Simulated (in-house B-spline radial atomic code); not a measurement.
Checks on a self-consistent run for the einsteinium ion Es⁸⁺, [Rn] 5f4 8d1. Level of theory: Dirac-Hartree-Fock, average of configuration, Fermi nucleus of rms radius 5.85048 fm; calculated with an all-electron radial atomic-structure program (B-spline basis).

```csv
orbital,q,ε (Eh),<1/r>,<r²>,small-component weight
1s1/2,2,-5130.92887,140.528,0.000211478,0.15142
2s1/2,2,-998.10538,36.1665,0.00307382,0.036252
2p1/2,2,-964.28023,36.1444,0.00208339,0.036455
2p3/2,4,-760.18121,24.8101,0.0032375,0.029824
3s1/2,2,-265.41493,13.0428,0.0199305,0.01259
3p1/2,2,-249.95118,12.9492,0.0177836,0.012557
3p3/2,4,-201.59109,9.95132,0.0237845,0.010621
3d3/2,4,-177.67398,9.83316,0.0177278,0.010474
3d5/2,6,-168.37885,9.27692,0.0193026,0.01001
4s1/2,2,-76.39948,5.58658,0.0909231,0.0046817
4p1/2,2,-69.21663,5.47752,0.0899082,0.0045836
4p3/2,4,-55.98240,4.47939,0.114863,0.0038863
4d3/2,4,-44.66730,4.29849,0.1122,0.003655
4d5/2,6,-42.29079,4.10311,0.119882,0.0034831
5s1/2,2,-22.36882,2.51791,0.373449,0.0015887
5p1/2,2,-19.31099,2.41123,0.397797,0.0014942
5p3/2,4,-15.87247,2.04721,0.500953,0.0012501
4f5/2,6,-27.37547,3.84884,0.109243,0.0031155
4f7/2,8,-26.72831,3.77585,0.112803,0.0030445
5d3/2,4,-11.21910,1.84196,0.595264,0.0010483
5d5/2,6,-10.68046,1.76818,0.634714,0.00099096
6s1/2,2,-7.32859,1.15843,1.53036,0.00048127
6p1/2,2,-6.15747,1.0834,1.72892,0.00043411
6p3/2,4,-5.31946,0.938933,2.15995,0.00035448
5f5/2,1.7143,-5.63746,1.412,0.954379,0.00066692
5f7/2,2.2857,-5.54691,1.38715,0.984069,0.0006484
8d3/2,0.4,-1.33484,0.277358,25.8365,5.7309e-05
8d5/2,0.6,-1.31591,0.272743,26.6252,5.592e-05
```

Electron-electron repulsion V_ee = 11495.1175 hartree.

(1) What total energy follows from the eigenvalues?

(2) Does the Dirac virial theorem hold?

(3) What diamagnetic shielding (Lamb formula) and susceptibility (Langevin formula) do the radii give?

Results:

(1) The eigenvalues count the repulsion twice, so E = Σqε - V_ee = -22438.799 - 11495.117 = -33933.917 hartree; the run printed -33933.917.

(2) For a point nucleus E = -2c²Σq·w, with w the small-component weight. Here Σq·w = 0.90217 and c = 137.0360, so the ratio E/(-2c²Σq·w) is 1.001490; the finite nucleus accounts for the departure from 1.

(3) σ = (α²/3)Σq<1/r> = 896.99/(3·137.036²) = 15922 ppm, and χ = -0.79199×10⁻⁶·Σq<r²> = -46.74×10⁻⁶ cm³/mol with Σq<r²> = 59.017 bohr². Both are non-relativistic formulas without the paramagnetism of open shells; for so heavy an element the full relativistic shielding is larger by tens of per cent and can be twice as large.

Cost: the calculation behind this needed 1.9 s on one thread (processor not recorded).
